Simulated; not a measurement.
One start relaxed at several levels (unnamed code in def2-TZVP; correlated levels with the program's default frozen cores; the program runs unrestricted): ScH, multiplicity 3.

```xyz
2

Sc    -0.0364    -0.0088    -0.9960
H      0.0364     0.0088     0.9960
```
Charge 0, spin multiplicity 3.

MP2 started from a stationary point reached with r2SCANh/def2-TZVP; CCSD(T) started from a stationary point reached with r2SCANh/def2-TZVP. Bonds are judged by distance (1.2 times the sum of covalent radii, 1.32 for bridging hydrogen, 1.5 where pieces are held stiffly; atoms across a flat four-ring of two O, N, S or halogen bridges, and doubly bridged s-block atoms, are not joined).

The multiplicity alone is fixed; the levels may sit in different spatial states.

| level | first stationary point | lowering from it (kcal/mol) | final structure | point group | Sc–H bonds (Å) | lowest mode (cm⁻¹) | rough cost (core-s, shared machine) |
|---|---|---|---|---|---|---|---|
| r2SCANh | minimum | 0.0 | same bonds | C∞v | 1.844 | 1489 | 90 |
| CAM-B3LYP | minimum | 0.0 | same bonds | C∞v | 1.851 | 1487 | 70 |
| MP2 | minimum | 0.0 | same bonds | C∞v | 1.868 | 1494 | 50 (from a pre-relaxed start) |
| CCSD(T) | minimum | 0.0 | same bonds | C∞v | 1.876 | 1473 | 200 (from a pre-relaxed start) |

r2SCANh: No other multiplicity that converged ends lower.
r2SCANh: At the end point <S²> = 2.01.
CAM-B3LYP: At this level the state lies 0.09 kcal/mol above the end found at multiplicity 1, a state with doubts of its own.
CAM-B3LYP: At the end point <S²> = 2.00.
MP2: At this level the state lies 7.15 kcal/mol above the end found at multiplicity 1.
MP2, CCSD(T): At the end point <S²> of the reference = 2.00.
MP2, CCSD(T): Frozen core orbitals: 5, fewer than the noble-gas cores hold.
CCSD(T): At this level the state lies 9.57 kcal/mol above the end found at multiplicity 1.
